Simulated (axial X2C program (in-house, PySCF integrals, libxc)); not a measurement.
**DsC⁻: a run with one poor setting**

Calculated with an in-house relativistic program for diatomic molecules. Two-component (2c) means X2C with spin–orbit coupling and atomic mean-field two-electron Coulomb and Gaunt terms. Basis: Ds dyall-av2z [13s15p12d8f], C dyall-av2z [7s6p2d] (cores contracted in-house); Gaussian nuclei, density fitting, unrestricted open shells. Masses: Ds 281 u (mass number), C 12.000 u.

One setting of this run was spoiled on purpose, so its numbers are not properties of DsC⁻. Level: r2SCAN0, 2c; state Ω = 1/2 (⟨Sz⟩ = -0.26, ⟨Lz⟩ = 0.76 at r2SCAN0).

| R (Å) | E − E(lowest point) (eV) | SCF iterations |
| --- | --- | --- |
| 1.520 | not converged | 14 |
| 1.590 | not converged | 14 |
| 1.642 | not converged | 14 |
| 1.695 | not converged | 14 |
| 1.747 | 0.0000 | 14 |
| 1.808 | not converged | 14 |
| 1.869 | not converged | 14 |
| 1.948 | not converged | 14 |
| 2.044 | not converged | 14 |
| 2.184 | not converged | 14 |

Output at the reference distance:

```
two-component X2C + atomic mean field  r2SCAN0
basis functions 209  fitting functions 1139  grid points 5074
iter        total energy     max residual
   1     -45005.604704255     1.08e+00
   2     -45005.612956989     1.42e-02
   3     -45005.607593202     2.02e-02
   4     -45005.613398201     2.55e-03
   5     -45005.613482349     1.02e-03
   6     -45005.613497796     1.31e-04
   7     -45005.613498461     9.19e-05
   8     -45005.613498948     3.98e-05
   9     -45005.613499093     3.08e-05
  10     -45005.613499147     7.31e-05
  11     -45005.613499226     4.48e-05
  12     -45005.613499243     4.19e-05
  13     -45005.613499257     7.98e-06
  14     -45005.613499258     6.53e-06
converged
one-electron -60902.98460959  Coulomb 16453.12703961  exact exchange -171.30193473  xc functional -525.99208785  nuclear repulsion 199.91812204  atomic mean-field constant -58.38002875
```

Question: Which setting was spoiled?
A. integration grid too coarse
B. an excited determinant was followed
C. density fitting set too sparse
D. virtual space cut too low
E. too few iterations allowed

Answer: E. Too few iterations allowed: 7 iterations an attempt, two attempts.

Timing: of two timed runs behind this (inputs of 2 atoms; 1 unconverged or failed), the shorter lasted 36 s of wall time and the longer 95 s, on one thread of Arm Neoverse N1. The hosts were shared with other jobs.
